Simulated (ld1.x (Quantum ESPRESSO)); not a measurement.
# What one change does to a pseudopotential (einsteinium (Es), TM)

ld1.x (Quantum ESPRESSO) 7.5 input, shortened:

```
&input
   title='Es', zed=99., rel=1, dft='PBE', iswitch=3,
   config='[Rn] 5f11 6d0 7s2 7p0'
 /
 &inputp
   pseudotype=2, tm=.true., lloc=-1, rcloc=1.95,
   nlcc=.false.
 /
4
6S  1  0   2.00   0.00  1.65  1.65  0.0
6P  2  1   6.00   0.00  1.90  1.90  0.0
6D  3  2   0.00   0.00  2.50  2.50  0.0
5F  4  3  11.00   0.00  1.05  1.05  0.0
 &test
   configts(1)='5f11 6s2 6p6 6d0 7s2 7p0'
 /
```

Occupied shells without a wave of their own: 7s. They enter only through the test configuration that unscreens the potential.

All-electron outer shells of the reference configuration (PBE, scalar-relativistic, ld1.x):

| shell | level (eV) | outermost node (bohr) | outermost maximum (bohr) |
| --- | --- | --- | --- |
| 5p | -272.11 | 0.36 | 0.62 |
| 5d | -131.47 | 0.38 | 0.69 |
| 6s | -58.16 | 0.67 | 1.17 |
| 6p | -24.53 | 0.77 | 1.43 |
| 5f | -4.53 | 0.38 | 0.84 |
| 7s | -4.01 | 1.53 | 3.25 |
| 7p | -0.85 | 2.02 | 5.10 |
| 6d | -0.63 | 0.93 | 2.44 |

Change: core correction a·sin(br)/r model core inside 1.08 bohr (7s counted twice).

Cutoffs: the cutoffs (Ry, on a coarse ladder) from which the occupation-weighted sum of valence levels, in a spherical-Bessel basis at the reference potential, stays within 10 and 1 mRy of its value at 400 Ry; they do not see the model core or the augmentation charge, which bear on the density cutoff. Errors are all-electron minus pseudo energies relative to the spin-unpolarised reference configuration.

Predict the effect on cutoff, ghosts and configuration errors.

The potential gets neither clearly harder nor softer (200 Ry and 260 Ry → 200 Ry and 260 Ry); the number of tests with a reliable result goes from 7 to 6; of the 6 tests that both files solve, the error grows in 0 and shrinks in 6 by more than 15 % and 0.3 meV (median size 374.0 → 49.4 meV); neither file shows a bound ghost. In the changed file ld1.x takes every shell without a wave as core, so the model core holds the 7s electrons as well and exchange and correlation see them twice. This cancels in the reference configuration, but the file is broken for other ones, and its errors say nothing about a proper core correction. A model core, the more so a compact one, raises the density cutoff, which this test does not measure.

| quantity | base | changed |
| --- | --- | --- |
| cutoff, loose | 200 Ry | 200 Ry |
| cutoff, tight | 260 Ry | 260 Ry |
| bound ghosts | none | none |
| largest miss of a reference level, eV | 0.12 | 0.12 |
| tests with a reliable result | 7 of 7 | 6 of 7 |
| error for 5f11 6s2 6p6 6d0 7s1 7p0, meV [ΔE 6.66 eV] | +154 | +37 |
| error for 5f11 6s2 6p6 6d0 7s0 7p0, meV [ΔE 19.14 eV] | +402 | -61 |
| error for 5f10 6s2 6p6 6d0 7s0 7p0, meV [ΔE 45.49 eV] | +630 | +20 |
| error for 5f11 6s2 6p6 6d1 7s0 7p0, meV [ΔE 9.85 eV] | +283 | +107 |
| error for 5f11 6s2 6p6 6d0 7s0 7p1, meV [ΔE 11.07 eV] | +346 | +232 |
| error for 5f9 6s2 6p6 6d0 7s0 7p0, meV [ΔE 87.49 eV] | +765 | +0.8 |
| s: phases at 2.71 bohr within 0.05 rad from the reference energy up to (Ry; the scan ends near 5) | -0.3 | -0.3 |
| p: phases at 2.71 bohr within 0.05 rad from the reference energy up to (Ry; the scan ends near 5) | 1.4 | 1.4 |
| d: phases at 2.71 bohr within 0.05 rad from the reference energy up to (Ry; the scan ends near 5) | 3.1 | 3.1 |
| f: phases at 2.71 bohr within 0.05 rad from the reference energy up to (Ry; the scan ends near 5) | 1.7 | 1.7 |

Base: The 7s level has no wave, so the channel is fitted at the deeper level alone: the likely source of the large errors.

Of two timed runs behind this, the shorter took 2.6 s of wall time and the longer 2.7 s, on one thread (processor not recorded).
